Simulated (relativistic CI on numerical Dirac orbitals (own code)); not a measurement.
# Inner-shell lines of Ba26+

Calculated at this level of theory: Dirac-Coulomb-Breit CI, orbitals from a KLI potential per configuration, model QED, valence Slater integrals scaled by 0.9 (own radial code, finite nucleus).

CI space (outside the closed core [Ar]): 3d10.4s2, 3d9.4s2.4p, 3d9.4s2.4f, 3d9.4s2.5p, 3d9.4s.4p2, 3d10.4s.4p, 3d9.4s.4p.4f. Levels of other configurations are missing.

The table holds the strongest lines. The upper levels have an inner-shell vacancy. Auger decay, open to those above the ionisation limit, is not computed, and radiative decays to configurations outside the model are missing too. Absolute energies can be off by a few tenths of a per cent, and at this charge the scaling can make term splittings too narrow, so close lines can change order. LS names give the leading component, which can be well under half, for lower levels too. Brackets number the levels in order of energy.

| λ (Å) | Upper | Lower | A (s⁻¹) | gA (s⁻¹) |
| --- | --- | --- | --- | --- |
| 13.3157 | 3d9.4s.4p.4f 3D_2 [211] | 3d10.4s.4p 3P°_2 [4] | 6.38e+12 | 3.19e+13 |
| 13.3147 | 3d9.4s.4p.4f 5F_2 [138] | 3d10.4s.4p 3P°_1 [3] | 6.04e+12 | 3.02e+13 |
| 13.3104 | 3d9.4s.4p.4f 5D_1 [139] | 3d10.4s.4p 3P°_1 [3] | 7.21e+12 | 2.16e+13 |
| 13.2963 | 3d9.4s2.4f 3D°_1 [85] | 3d10.4s2 1S_0 [1] | 8.60e+12 | 2.58e+13 |
| 13.2847 | 3d9.4s.4p.4f 3F_2 [284] | 3d10.4s.4p 1P°_1 [5] | 5.63e+12 | 2.81e+13 |
| 13.28 | 3d9.4s.4p.4f 1F_3 [218] | 3d10.4s.4p 3P°_2 [4] | 3.92e+12 | 2.75e+13 |
| 13.0125 | 3d9.4s.4p.4f 3P_2 [294] | 3d10.4s.4p 3P°_2 [4] | 8.30e+12 | 4.15e+13 |
| 12.9769 | 3d9.4s.4p.4f 3D_2 [228] | 3d10.4s.4p 3P°_1 [3] | 4.56e+13 | 2.28e+14 |
| 12.9753 | 3d9.4s.4p.4f 3P_0 [230] | 3d10.4s.4p 3P°_1 [3] | 7.29e+13 | 7.29e+13 |
| 12.974 | 3d9.4s.4p.4f 3D_1 [219] | 3d10.4s.4p 3P°_0 [2] | 6.62e+13 | 1.99e+14 |
| 12.9694 | 3d9.4s.4p.4f 3G_3 [304] | 3d10.4s.4p 3P°_2 [4] | 5.99e+12 | 4.19e+13 |
| 12.9686 | 3d9.4s.4p.4f 3D_2 [233] | 3d10.4s.4p 3P°_1 [3] | 2.50e+13 | 1.25e+14 |
| 12.9672 | 3d9.4s.4p.4f 3P_1 [234] | 3d10.4s.4p 3P°_1 [3] | 6.12e+13 | 1.84e+14 |
| 12.9664 | 3d9.4s.4p.4f 3P_2 [306] | 3d10.4s.4p 3P°_2 [4] | 6.68e+13 | 3.34e+14 |
| 12.963 | 3d9.4s.4p.4f 1P_1 [317] | 3d10.4s.4p 1P°_1 [5] | 8.10e+13 | 2.43e+14 |
| 12.9583 | 3d9.4s.4p.4f 1D_2 [318] | 3d10.4s.4p 1P°_1 [5] | 7.33e+13 | 3.67e+14 |
| 12.9559 | 3d9.4s2.4f 1P°_1 [93] | 3d10.4s2 1S_0 [1] | 7.89e+13 | 2.37e+14 |
| 12.9556 | 3d9.4s.4p.4f 3S_1 [307] | 3d10.4s.4p 3P°_2 [4] | 7.80e+13 | 2.34e+14 |
| 12.951 | 3d9.4s.4p.4f 3D_3 [308] | 3d10.4s.4p 3P°_2 [4] | 6.56e+13 | 4.59e+14 |
| 12.9303 | 3d9.4s.4p.4f 1S_0 [319] | 3d10.4s.4p 1P°_1 [5] | 8.57e+13 | 8.57e+13 |

The calculation behind this took 0.77 s on one thread (processor not recorded).
